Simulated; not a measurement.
Bi2+, 81 electrons, occupied as [Hg] 7p1 (not the ground configuration). Calculated with a radial shooting solver on a logarithmic mesh with Libxc functionals: Dirac Kohn-Sham, BLYP, spin-unpolarised, spherical densities, point nucleus; open shells fill j = l - 1/2 first.

Unscreened Slater integrals over Kohn-Sham orbitals (hartree). Large and small components are both included. Empty in this configuration: 7p3/2.

| integral | value |
|---|---|
| F0(7p1/2,7p1/2) | 0.16885 |
| F0(7p1/2,6s1/2) | 0.21278 |
| G1(7p1/2,6s1/2) | 0.021813 |
| F0(7p1/2,5d5/2) | 0.22258 |
| G3(7p1/2,5d5/2) | 0.010316 |
| F0(7p1/2,5d3/2) | 0.22304 |
| G1(7p1/2,5d3/2) | 0.010467 |
| F0(7p1/2,7p3/2) | 0.16350 |
| G2(7p1/2,7p3/2) | 0.087803 |
| F0(6s1/2,6s1/2) | 0.44262 |
| F0(6s1/2,5d5/2) | 0.51932 |
| G2(6s1/2,5d5/2) | 0.11365 |
| F0(6s1/2,5d3/2) | 0.52272 |
| G2(6s1/2,5d3/2) | 0.10382 |
| F0(6s1/2,7p3/2) | 0.20240 |
| G1(6s1/2,7p3/2) | 0.024587 |
| F0(5d5/2,5d5/2) | 0.72793 |
| F2(5d5/2,5d5/2) | 0.38157 |
| F4(5d5/2,5d5/2) | 0.25535 |
| F0(5d5/2,5d3/2) | 0.73980 |
| F2(5d5/2,5d3/2) | 0.38751 |
| G2(5d5/2,5d3/2) | 0.38682 |
| G4(5d5/2,5d3/2) | 0.25902 |
| F0(5d5/2,7p3/2) | 0.21111 |
| F2(5d5/2,7p3/2) | 0.032277 |
| G1(5d5/2,7p3/2) | 0.0089471 |
| G3(5d5/2,7p3/2) | 0.0086364 |
| F0(5d3/2,5d3/2) | 0.75238 |
| F2(5d3/2,5d3/2) | 0.39454 |
| F0(5d3/2,7p3/2) | 0.21154 |
| F2(5d3/2,7p3/2) | 0.031224 |
| G1(5d3/2,7p3/2) | 0.0082525 |
| G3(5d3/2,7p3/2) | 0.0081067 |
| F0(7p3/2,7p3/2) | 0.15888 |
| F2(7p3/2,7p3/2) | 0.087529 |

Cost: the run behind this needed 0.27 s on one thread of Arm Neoverse N1. The host was shared with other jobs, which can slow a run.
